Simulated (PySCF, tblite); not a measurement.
Isomers of C5H10O2Si, one GFN2-xTB conformer each. Single-point energies are computed at PBE0/pcSseg-1 (PySCF, gas phase, no added dispersion term), electronic only.

```tsv
SMILES	GFN2-xTB relative energy (kJ/mol)
CO[C@]1(C(C)=O)C[SiH2]1	261.0
C=C1O[SiH2]CC[C@H]1O	27.0
C=C[C@]1(O)C[Si@@H](O)C1	136.4
C=CCCC(=O)O[SiH3]	0.0
CC(C)[SiH2]C(=O)C=O	280.8
C=CO[SiH2]CC(C)=O	68.9
O=C[C@H]1COCC[SiH2]1	171.9
C[SiH](C)/C=C/C(=O)O	201.6
C=C1C[Si@](O)(CC)O1	12.1
C=C[C@@H]1CC[Si]1(O)O	15.7
```

Conformers: `[CH3:1][O:2][C@:3]1([C:4]([CH3:5])=[O:6])[CH2:7][SiH2:8]1` with C1–O2–C3–C4 82°, O2–C3–C4–C5 11°; `[CH2:1]=[C:2]1[O:3][SiH2:4][CH2:5][CH2:6][C@H:7]1[OH:8]` with C6–C7–O8–H 174°, C1–C2–O3–Si4 -175°, C2–O3–Si4–C5 30°, O3–Si4–C5–C6 -13°, Si4–C5–C6–C7 -34°; `[CH2:1]=[CH:2][C@:3]1([OH:4])[CH2:5][Si@@H:6]([OH:7])[CH2:8]1` with C1–C2–C3–O4 -7°, C2–C3–O4–H -55°, C5–Si6–O7–H 48°, C2–C3–C5–Si6 -139°, C3–C5–Si6–O7 -98°, C5–Si6–C8–C3 -15°, C2–C3–C8–Si6 139°; `[CH2:1]=[CH:2][CH2:3][CH2:4][C:5](=[O:6])[O:7][SiH3:8]` with C1–C2–C3–C4 117°, C2–C3–C4–C5 -61°, C3–C4–C5–O6 -86°, C4–C5–O7–Si8 -173°; `[CH3:1][CH:2]([CH3:3])[SiH2:4][C:5](=[O:6])[CH:7]=[O:8]` with C1–C2–Si4–C5 -58°, C2–Si4–C5–O6 106°, Si4–C5–C7–O8 69°; `[CH2:1]=[CH:2][O:3][SiH2:4][CH2:5][C:6]([CH3:7])=[O:8]` with C1–C2–O3–Si4 -3°, C2–O3–Si4–C5 -68°, O3–Si4–C5–C6 -173°, Si4–C5–C6–C7 -96°; `[O:1]=[CH:2][C@H:3]1[CH2:4][O:5][CH2:6][CH2:7][SiH2:8]1` with O1–C2–C3–C4 158°, C2–C3–C4–O5 62°, C3–C4–O5–C6 74°, C4–O5–C6–C7 -73°, O5–C6–C7–Si8 56°; `[CH3:1][SiH:2]([CH3:3])/[CH:4]=[CH:5]/[C:6](=[O:7])[OH:8]` with C1–Si2–C4–C5 120°, C4–C5–C6–O7 0°, C5–C6–O8–H 180°; `[CH2:1]=[C:2]1[CH2:3][Si@:4]([OH:5])([CH2:6][CH3:7])[O:8]1` with C3–Si4–O5–H 55°, C3–Si4–C6–C7 96°; `[CH2:1]=[CH:2][C@@H:3]1[CH2:4][CH2:5][Si:6]1([OH:7])[OH:8]` with C1–C2–C3–C4 -147°, C5–Si6–O7–H -50°, C5–Si6–O8–H -147°.

**Question.** What does PBE0/pcSseg-1 give for the same structures?

**Answer.** 
```
                  SMILES  PBE0/pcSseg-1 E (Eh)  PBE0/pcSseg-1 (kJ/mol)  GFN2-xTB (kJ/mol)  point group
     C=C1C[Si@](O)(CC)O1            -635.98490                     0.0               12.1           C1
   C=C[C@@H]1CC[Si]1(O)O            -635.98018                    12.4               15.7           C1
    C[SiH](C)/C=C/C(=O)O            -635.95011                    91.4              201.6           Cs
       C=CCCC(=O)O[SiH3]            -635.93861                   121.5                0.0           C1
    C=C1O[SiH2]CC[C@H]1O            -635.93348                   135.0               27.0           C1
       C=CO[SiH2]CC(C)=O            -635.92815                   149.0               68.9           C1
C=C[C@]1(O)C[Si@@H](O)C1            -635.92540                   156.2              136.4           C1
    O=C[C@H]1COCC[SiH2]1            -635.90583                   207.6              171.9           C1
     CC(C)[SiH2]C(=O)C=O            -635.87698                   283.4              280.8           C1
 CO[C@]1(C(C)=O)C[SiH2]1            -635.86263                   321.0              261.0           C1
```

GFN2-xTB puts C=CCCC(=O)O[SiH3] lowest instead; measured from each level's own lowest isomer, the values differ by up to 121.5 kJ/mol (C=CCCC(=O)O[SiH3]: 0.0 against 121.5). As drawn, the lowest has a four-membered ring, an O–H bond and an Si–O bond, which the highest lacks; the highest has a three-membered ring and a C=O bond, which the lowest lacks. Neighbours about 10 kJ/mol apart or less (C=CO[SiH2]CC(C)=O and C=C[C@]1(O)C[Si@@H](O)C1) can change places with a better method, another conformer or zero-point energy.

**Question.** Which frontier levels, dipoles and rotational constants go with these structures?

**Answer.** 
```
                  SMILES  HOMO (eV, PBE0/pcSseg-1)  LUMO (eV)  dipole (D)       A, B, C (MHz)
     C=C1C[Si@](O)(CC)O1                     -6.53       0.76        1.66   3668, 1054, 981.3
   C=C[C@@H]1CC[Si]1(O)O                     -6.59       0.31        1.34    2279, 1360, 1099
    C[SiH](C)/C=C/C(=O)O                     -8.07      -1.61        1.52  3615, 652.2, 634.3
       C=CCCC(=O)O[SiH3]                     -7.64       0.06        1.82   2428, 1230, 964.8
    C=C1O[SiH2]CC[C@H]1O                     -6.72       0.49        1.61    2432, 1772, 1383
       C=CO[SiH2]CC(C)=O                     -7.16      -0.57        3.15  3749, 803.4, 723.7
C=C[C@]1(O)C[Si@@H](O)C1                     -7.33       0.14        1.70   4106, 1051, 992.2
    O=C[C@H]1COCC[SiH2]1                     -7.09      -0.76        3.45    2481, 1451, 1134
     CC(C)[SiH2]C(=O)C=O                     -6.83      -2.17        2.15   2387, 1080, 990.6
 CO[C@]1(C(C)=O)C[SiH2]1                     -6.58      -0.82        2.43    1976, 1727, 1151
```

**Question.** What happens when harmonic zero-point energies from GFN2-xTB frequencies are added?

**Answer.** 
```csv
SMILES,ZPE (kJ/mol),electronic (kJ/mol),with ZPE (kJ/mol)
C=C1C[Si@](O)(CC)O1,372.7,0.0,0.0
C=C[C@@H]1CC[Si]1(O)O,371.8,12.4,11.6
C[SiH](C)/C=C/C(=O)O,359.3,91.4,78.0
C=CCCC(=O)O[SiH3],354.6,121.5,103.5
C=C1O[SiH2]CC[C@H]1O,368.0,135.0,130.4
C=CO[SiH2]CC(C)=O,356.4,149.0,132.7
C=C[C@]1(O)C[Si@@H](O)C1,364.2,156.2,147.8
O=C[C@H]1COCC[SiH2]1,365.0,207.6,200.0
CC(C)[SiH2]C(=O)C=O,354.6,283.4,265.3
CO[C@]1(C(C)=O)C[SiH2]1,356.6,321.0,305.0
```

The zero-point energies span 18.1 kJ/mol. The order is unchanged.

**Question.** As an exercise, what shares would exp(−E/RT) give at 298.15 K from these electronic energies alone (no entropy, no degeneracies)?

**Answer.** RT = 2.479 kJ/mol: C=C1C[Si@](O)(CC)O1 99.3 %, C=C[C@@H]1CC[Si]1(O)O 0.7 %, C[SiH](C)/C=C/C(=O)O under 0.1 %, C=CCCC(=O)O[SiH3] under 0.1 %, C=C1O[SiH2]CC[C@H]1O under 0.1 %, C=CO[SiH2]CC(C)=O under 0.1 %, C=C[C@]1(O)C[Si@@H](O)C1 under 0.1 %, O=C[C@H]1COCC[SiH2]1 under 0.1 %, CC(C)[SiH2]C(=O)C=O under 0.1 %, CO[C@]1(C(C)=O)C[SiH2]1 under 0.1 %.

Wall times with 18 atoms in the input: PBE0/pcSseg-1 NMR shielding in PySCF (10 runs), 34 s to 2 min each. They ran on one thread of various AMD EPYC, Arm Neoverse and Intel Xeon processors. The times give a sense of scale. The hosts were shared, so the times are rough.
